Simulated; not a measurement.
Fr+, configuration [Hg] 6p5 7s1 (not the ground configuration).

All-electron calculation, Dirac Kohn-Sham, LDA (Slater exchange, Perdew-Wang correlation), spin-unpolarised, spherical densities, point nucleus; open shells fill j = l - 1/2 first. Program: a radial shooting solver on a logarithmic mesh with Libxc functionals.

Energy parts (eV):
| part | energy |
|---|---|
| total | -661661.02 |
| kinetic | 789294.01 |
| electron-nucleus | -1689627.89 |
| Hartree | 250100.95 |
| exchange-correlation | -11428.10 |

Orbitals (lengths in bohr, moments of r in powers of bohr; r(max) is where P^2 peaks):
orbital  occ.  eigenvalue (eV)    r(max)
1s1/2       2        -101144.3  0.008947
2s1/2       2        -18493.24   0.05277
2p1/2       2        -17801.14   0.03816
2p3/2       4        -14893.93   0.04647
3s1/2       2        -4567.462    0.1486
3p1/2       2        -4253.528    0.1380
3p3/2       4        -3593.947    0.1547
3d3/2       4        -3086.199    0.1194
3d5/2       6        -2948.710    0.1239
4s1/2       2        -1111.066    0.3322
4p1/2       2        -972.3507    0.3288
4p3/2       4        -805.2261    0.3619
4d3/2       4        -581.2699    0.3509
4d5/2       6        -550.1844    0.3608
4f5/2       6        -257.0733    0.3117
4f7/2       8        -249.4491    0.3161
5s1/2       2        -230.3609    0.7043
5p1/2       2        -179.3108    0.7303
5p3/2       4        -143.2206    0.8042
5d3/2       4         -69.7109    0.8935
5d5/2       6         -64.7075    0.9199
6s1/2       2         -37.3793     1.571
6p1/2       2         -24.2950     1.755
6p3/2       3         -19.3012     1.971
7s1/2       1          -7.6542     3.958

The highest occupied level is 7s1/2 at -7.654 eV. The density falls to 0.001 e/bohr^3 at r = 4.84 bohr.

Cost: the calculation behind this needed 0.16 s (wall time) on one thread (processor not recorded).
